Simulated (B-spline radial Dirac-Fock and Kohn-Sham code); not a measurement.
Method: relativistic Hartree-Fock (Dirac-Fock) wave functions, averaged over the configuration. Computed with a radial B-spline solver.

Q: This computed X-ray form factor belongs to an atom or ion in its tabulated ground configuration. Which?

```
sin θ/λ (Å⁻¹)      f₀
          0.1  29.131
          0.5  18.420
          0.6  15.959
          0.8  11.958
          0.9  10.448
          1.2   7.580
          1.4   6.578
          1.8   5.396
            6   1.123
```

A: Br⁵⁺, with 30 electrons in [Ar] 3d10 4s2. f₀ tends to the number of electrons as s goes to zero, which the first rows give only roughly, and the rate of fall reflects the nuclear charge, 35.

Q: This computed X-ray form factor belongs to an atom or ion in its tabulated ground configuration. Which?

```
sin θ/λ (Å⁻¹)      f₀
         0.16  19.958
          0.2  19.934
         0.24  19.905
         0.36  19.788
         0.66  19.301
         0.98  18.508
         1.77  15.718
         2.16  14.149
         3.22  10.266
```

A: Cm⁷⁶⁺, with 20 electrons in [Ar] 3d2. f₀ tends to the number of electrons as s goes to zero, which the first rows give only roughly, and the rate of fall reflects the nuclear charge, 96.

Q: This computed X-ray form factor belongs to an atom or ion in its tabulated ground configuration. Which?

```
sin θ/λ (Å⁻¹)      f₀
         0.11  11.995
         0.13  11.993
          0.2  11.984
          0.3  11.965
         0.37  11.947
         1.83  10.840
         2.23  10.366
         3.34   8.943
         4.08   8.033
```

A: No⁹⁰⁺, with 12 electrons in [Ne] 3s2. f₀ tends to the number of electrons as s goes to zero, which the first rows give only roughly, and the rate of fall reflects the nuclear charge, 102.

Q: This computed X-ray form factor belongs to an atom or ion in its tabulated ground configuration. Which?

```
sin θ/λ (Å⁻¹)     f₀
         0.15  5.994
          0.2  5.989
          0.3  5.975
          0.8  5.827
            1  5.732
          1.4  5.492
          2.5  4.592
            3  4.135
            5  2.582
```

A: Sm⁵⁶⁺, with 6 electrons in [He] 2s2 2p2. f₀ tends to the number of electrons as s goes to zero, which the first rows give only roughly, and the rate of fall reflects the nuclear charge, 62.
